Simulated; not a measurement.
Species: Db I. Configuration: [Rn] 5f14 6d3 7s2.

Method: scalar-relativistic Kohn-Sham, exchange-only r2SCAN, spin-polarised, spherical densities, finite nucleus; open shells are filled with parallel spins first (spin-orbit coupling, left out, can overturn this in heavy ions); meta-GGA in the generalised Kohn-Sham scheme; Fermi nuclear charge, rms radius 5.96 fm (estimated from 0.836 A^(1/3) + 0.57 fm); computed with a radial shooting solver on a logarithmic mesh with Libxc functionals.

Energy parts (eV):
total: -1073388.61
kinetic: 1351349.45
electron-nucleus: -2798989.42
Hartree: 390478.07
exchange: -16226.71

Orbitals (lengths in bohr, moments of r in powers of bohr; r(90%) holds 90 % of the orbital's charge):
1s up: occ. 1; eigenvalue (eV) -161795.9; <r^2> 0.0001756; r(90%) 0.0208
1s down: occ. 1; eigenvalue (eV) -161795.9; <r^2> 0.0001756; r(90%) 0.0208
2s up: occ. 1; eigenvalue (eV) -31974.00; <r^2> 0.002574; r(90%) 0.0730
2s down: occ. 1; eigenvalue (eV) -31973.93; <r^2> 0.002574; r(90%) 0.0730
2p up: occ. 3; eigenvalue (eV) -25055.78; <r^2> 0.002515; r(90%) 0.0743
2p down: occ. 3; eigenvalue (eV) -25055.72; <r^2> 0.002515; r(90%) 0.0743
3s up: occ. 1; eigenvalue (eV) -8421.996; <r^2> 0.01659; r(90%) 0.177
3s down: occ. 1; eigenvalue (eV) -8422.005; <r^2> 0.01659; r(90%) 0.177
3p up: occ. 3; eigenvalue (eV) -6551.057; <r^2> 0.01900; r(90%) 0.192
3p down: occ. 3; eigenvalue (eV) -6551.065; <r^2> 0.01900; r(90%) 0.192
3d up: occ. 5; eigenvalue (eV) -5250.569; <r^2> 0.01608; r(90%) 0.181
3d down: occ. 5; eigenvalue (eV) -5250.543; <r^2> 0.01608; r(90%) 0.181
4s up: occ. 1; eigenvalue (eV) -2318.571; <r^2> 0.07459; r(90%) 0.367
4s down: occ. 1; eigenvalue (eV) -2318.536; <r^2> 0.07459; r(90%) 0.367
4p up: occ. 3; eigenvalue (eV) -1709.676; <r^2> 0.09101; r(90%) 0.408
4p down: occ. 3; eigenvalue (eV) -1709.651; <r^2> 0.09100; r(90%) 0.408
4d up: occ. 5; eigenvalue (eV) -1211.393; <r^2> 0.09830; r(90%) 0.431
4d down: occ. 5; eigenvalue (eV) -1211.356; <r^2> 0.09830; r(90%) 0.431
4f up: occ. 7; eigenvalue (eV) -724.8620; <r^2> 0.09111; r(90%) 0.428
4f down: occ. 7; eigenvalue (eV) -724.8291; <r^2> 0.09111; r(90%) 0.428
5s up: occ. 1; eigenvalue (eV) -556.1271; <r^2> 0.2994; r(90%) 0.728
5s down: occ. 1; eigenvalue (eV) -556.0153; <r^2> 0.2995; r(90%) 0.728
5p up: occ. 3; eigenvalue (eV) -359.4547; <r^2> 0.3913; r(90%) 0.837
5p down: occ. 3; eigenvalue (eV) -359.3801; <r^2> 0.3914; r(90%) 0.837
5d up: occ. 5; eigenvalue (eV) -183.9067; <r^2> 0.5173; r(90%) 0.977
5d down: occ. 5; eigenvalue (eV) -183.8581; <r^2> 0.5170; r(90%) 0.977
5f up: occ. 7; eigenvalue (eV) -22.8290; <r^2> 0.9779; r(90%) 1.41
5f down: occ. 7; eigenvalue (eV) -22.4990; <r^2> 0.9524; r(90%) 1.39
6s up: occ. 1; eigenvalue (eV) -84.5630; <r^2> 1.401; r(90%) 1.59
6s down: occ. 1; eigenvalue (eV) -83.9469; <r^2> 1.380; r(90%) 1.58
6p up: occ. 3; eigenvalue (eV) -37.5934; <r^2> 2.296; r(90%) 2.07
6p down: occ. 3; eigenvalue (eV) -35.9327; <r^2> 2.218; r(90%) 2.02
6d up: occ. 3; eigenvalue (eV) -2.9126; <r^2> 7.674; r(90%) 4.02
6d down: occ. 0; eigenvalue (eV) -0.3617; <r^2> 9.868; r(90%) 4.72
7s up: occ. 1; eigenvalue (eV) -6.5981; <r^2> 10.80; r(90%) 4.53
7s down: occ. 1; eigenvalue (eV) -4.4305; <r^2> 13.37; r(90%) 5.13
7p up: occ. 0; eigenvalue (eV) -0.7396; <r^2> 33.66; r(90%) 8.37

The highest occupied level is 6d up at -2.913 eV. For comparison, the ionisation energy in NIST's Atomic Spectra Database is 6.8 eV (theoretical). In exact Kohn-Sham theory the highest level is minus the ionisation energy, but local and semilocal functionals leave it too shallow, through self-interaction and a potential that decays too fast; potentials with the right tail come closer. The density falls to 0.001 e/bohr^3 at r = 4.94 bohr. Summed over all electrons, <r^2> = 88.43 bohr^2, which gives a Langevin (diamagnetic) susceptibility term of -70 x 10^-6 cm^3/mol. The spin density at the nucleus is 59.8 e/bohr^3 (1s 0.9, 2s -4.7, 3s 2.8, 4s 3.9, 5s 1.9, 6s -104.5, 7s 159.5).

Cost: the calculation behind this took 0.56 s of wall time on one thread (processor not recorded).
